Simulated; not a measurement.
C9H13CuO2⁺, that is Cu(acac)(C2Me2) with one electron fewer. The state is a doublet with charge 1. Geometry PBE-D4/def2-SVP, that of the neutral singlet; atoms count from 1.

Cartesian coordinates in Å:
```
Cu -0.691 -0.450 -0.061
O -0.409 1.472 -0.189
C 0.758 1.984 -0.066
C 0.833 3.497 -0.181
C 1.961 1.275 0.172
C 2.098 -0.128 0.317
C 3.488 -0.687 0.564
O 1.153 -0.990 0.256
H 1.140 3.946 0.787
H 1.585 3.805 -0.935
H -0.158 3.896 -0.463
H 2.881 1.873 0.253
H 4.148 -0.493 -0.307
H 3.425 -1.778 0.732
H 3.963 -0.205 1.443
C -1.908 -1.989 -0.108
C -1.559 -3.410 0.050
C -2.580 -0.929 -0.291
C -3.712 -0.018 -0.518
H -1.019 -3.585 1.003
H -2.466 -4.050 0.038
H -0.884 -3.745 -0.763
H -4.657 -0.580 -0.675
H -3.535 0.626 -1.404
H -3.852 0.664 0.346
```

Question: Estimate the Mulliken populations from the PBE0/def2-SVP orbitals of the program.

Answer: 
| atom | charge (e) | spin (α − β) | d electrons |
| --- | --- | --- | --- |
| Cu1 | 0.41 | 0.12 | 9.57 |
| O2 | -0.31 | 0.22 | – |
| C3 | 0.14 | -0.14 | – |
| C4 | -0.07 | 0.01 | – |
| C5 | -0.03 | 0.63 | – |
| C6 | 0.14 | -0.14 | – |
| C7 | -0.07 | 0.01 | – |
| O8 | -0.31 | 0.22 | – |
| H9 | 0.11 | 0.00 | – |
| H10 | 0.11 | 0.00 | – |
| H11 | 0.10 | 0.00 | – |
| H12 | 0.10 | -0.03 | – |
| H13 | 0.11 | 0.00 | – |
| H14 | 0.10 | 0.00 | – |
| H15 | 0.11 | 0.00 | – |
| C16 | -0.14 | 0.05 | – |
| C17 | 0.00 | 0.00 | – |
| C18 | -0.14 | 0.05 | – |
| C19 | 0.00 | 0.00 | – |
| H20 | 0.10 | 0.00 | – |
| H21 | 0.11 | 0.00 | – |
| H22 | 0.10 | 0.00 | – |
| H23 | 0.11 | 0.00 | – |
| H24 | 0.10 | 0.00 | – |
| H25 | 0.10 | 0.00 | – |
Mulliken values depend strongly on the basis.

Question: Where does the spin sit?

Answer: Summed by element: Cu 0.12, O 0.44, C 0.47, H -0.02, of 1 unpaired in all. Largest on single atoms: C5 0.63, O2 0.22, O8 0.22.

Question: And the Mayer bond orders between heavy atoms (over 0.3)?

Answer: Cu1–O2 0.44 (1.95 Å); Cu1–O8 0.44 (1.95 Å); Cu1–C16 0.59 (1.96 Å); Cu1–C18 0.59 (1.96 Å); O2–C3 1.61 (1.28 Å); C3–C4 1.07 (1.52 Å); C3–C5 1.15 (1.42 Å); C5–C6 1.15 (1.42 Å); C6–C7 1.07 (1.52 Å); C6–O8 1.61 (1.28 Å); C16–C17 1.10 (1.47 Å); C16–C18 2.13 (1.27 Å); C18–C19 1.10 (1.47 Å).
